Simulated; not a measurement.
The radium ion Ra4+, configuration [Xe] 4f14 5d10 6s1 6p4 7s1 (not the ground configuration). Calculated with a radial shooting solver on a logarithmic mesh with Libxc functionals: scalar-relativistic Kohn-Sham, OLYP, spin-polarised, spherical densities, finite nucleus; open shells are filled with parallel spins first (spin-orbit coupling, left out, can overturn this in heavy ions); Fermi nuclear charge, rms radius 5.7211 fm.

Unscreened Slater integrals over Kohn-Sham orbitals (hartree). They are taken over the spin-up orbitals. Empty in this configuration: 6d.

| integral | value |
|---|---|
| F0(7s,7s) | 0.27862 |
| F0(7s,6p) | 0.32912 |
| G1(7s,6p) | 0.038294 |
| F0(7s,6s) | 0.33879 |
| G0(7s,6s) | 0.019832 |
| F0(7s,5d) | 0.35948 |
| G2(7s,5d) | 0.019867 |
| F0(7s,6d) | 0.30774 |
| G2(7s,6d) | 0.099672 |
| F0(6p,6p) | 0.47708 |
| F2(6p,6p) | 0.26393 |
| F0(6p,6s) | 0.51248 |
| G1(6p,6s) | 0.32804 |
| F0(6p,5d) | 0.57441 |
| F2(6p,5d) | 0.20200 |
| G1(6p,5d) | 0.065831 |
| G3(6p,5d) | 0.062013 |
| F0(6p,6d) | 0.40363 |
| F2(6p,6d) | 0.20328 |
| G1(6p,6d) | 0.22220 |
| G3(6p,6d) | 0.14255 |
| F0(6s,6s) | 0.56222 |
| F0(6s,5d) | 0.65679 |
| G2(6s,5d) | 0.12290 |
| F0(6s,6d) | 0.42094 |
| G2(6s,6d) | 0.11834 |
| F0(5d,5d) | 0.91089 |
| F2(5d,5d) | 0.48329 |
| F4(5d,5d) | 0.32792 |
| F0(5d,6d) | 0.45336 |
| F2(5d,6d) | 0.11958 |
| F4(5d,6d) | 0.055493 |
| G0(5d,6d) | 0.024668 |
| G2(5d,6d) | 0.032708 |
| G4(5d,6d) | 0.028060 |
| F0(6d,6d) | 0.36117 |
| F2(6d,6d) | 0.19713 |
| F4(6d,6d) | 0.13496 |

Derived for the open shells (J is the average intra-shell exchange parameter used in DFT+U). 6p: J = F2/5 = 0.05279 hartree.

Cost: the run behind this took 0.43 s on one thread (processor not recorded).
